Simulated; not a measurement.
Reactions of C₃H₁₀Si, SMILES `CC(C)[SiH3]`.

Computed with an electronic-structure code on PBE0-D4/def2-TZVP structures; ΔE is electronic, products minus reactants. CBS: MP2 limit from def2 TZ/QZ plus the TZ coupled-cluster correction, frozen cores. This one scheme is used for every species. Functionals use def2-TZVPP. Elements past krypton have def2 core potentials. For Ge, Sn, Te outer-core shells are correlated without core-valence functions, which leaves a few kJ/mol of doubt a bond. Scalar relativity is left out up to krypton. Each species was taken in one conformer, which may not be the lowest.

| reaction | PBE0-D4 (kJ/mol) |
| --- | --- |
| `CC(C)[SiH3]` + `CC1=NC1` → `CCC1=NC1` + `CC[SiH3]` | -1 |
| `CC(C)[SiH3]` + `[OH][Sn][Cl]` → `CC(C)[O][Sn][Cl]` + SiH₄ | 46 |
| `CC(C)[SiH3]` + `C[O][Al]([OH])[OH]` → `C[O][Al]([OH])[O][SiH3]` + `CCC` | -113 |
| `CC(C)[SiH3]` + `OPS` → `OP([SiH3])S` + `CCC` | -30 |
| `CC(C)[SiH3]` + `CB(C)O` → `CB(C)O[SiH3]` + `CCC` | -86 |
| `CC(C)[SiH3]` + `CCO` → `CC(C)CCO` + SiH₄ | 25 |
| `CC(C)[SiH3]` + `N=C=S` → `CN=C=S` + `CC[SiH3]` | 10 |
| `CC(C)[SiH3]` + `O[SiH]([SiH3])Cl` → `O[Si]([SiH3])([SiH3])Cl` + `CCC` | -22 |
| `CC(C)[SiH3]` + H₂Te → `CC([SiH3])[TeH]` + CH₄ | -19 |
| `CC(C)[SiH3]` + `C[O][GeH]([F])[SH]` → `C[O][GeH]([F])[S]C` + `CC[SiH3]` | 8 |

(1) Give the CCSD(T)/CBS values in the same order. (An estimate is asked.)

Largest T1 diagnostic: 0.019, for `N=C=S`.

Results:

(1) Computed: -1, 45, -120, -22, -94, 21, 15, -11, -28, 9 kJ/mol.

Wall-clock times of runs on species here: PBE0-D4/def2-TZVP vibrational analysis (20 runs), 1.5 s to 5.7 min each. They ran on 2 to 4 threads of various AMD EPYC, Arm Neoverse and Intel Xeon processors (where recorded), plus one NVIDIA H100 GPU for 2 of the runs. Some shared hosts and GPUs; development build.
